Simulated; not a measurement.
A structure relaxed at B3LYP-D4/def2-SVP, charge 0, doublet:

```xyz
13

Cu   -0.0001   -0.0008    0.0000
C    -1.8017    0.9579    0.1381
C    -1.9814   -0.4374    0.2597
H    -1.7965    1.5992    1.0259
H    -2.0079    1.4665   -0.8097
H    -2.3296   -1.0314   -0.5920
H    -2.1183   -0.8986    1.2436
C     1.8022   -0.9580   -0.1380
C     1.9809    0.4375   -0.2598
H     2.0089   -1.4662    0.8099
H     1.7976   -1.5994   -1.0256
H     2.1173    0.8987   -1.2438
H     2.3286    1.0319    0.5917
```

(1) Give its formula, name or SMILES and point group.

(2) Summarise the bond lengths by kind (pairs closer than 1.2 times the sum of covalent radii, bridged metal pairs left out).

## Answers

(1) Cu(C2H4)2 (C4H8Cu). Point group D2h (tolerance 0.1 Å).

(2) 4 × C–Cu 2.05 Å; 2 × C–C 1.41 Å; 8 × C–H 1.10 Å. The metal has 4 neighbours: C 2.05 Å, C 2.05 Å, C 2.05 Å, C 2.05 Å.

Timing: the B3LYP-D4/def2-SVP relaxation behind this (13 atoms in its input) took 19 s on 4 threads of Arm Neoverse V1. Command: `dft run in.yaml --threads 4 --pin off --events-out ev --progress --plain --max-ram 8704MiB`. The host was shared with other jobs. The program was a development build.
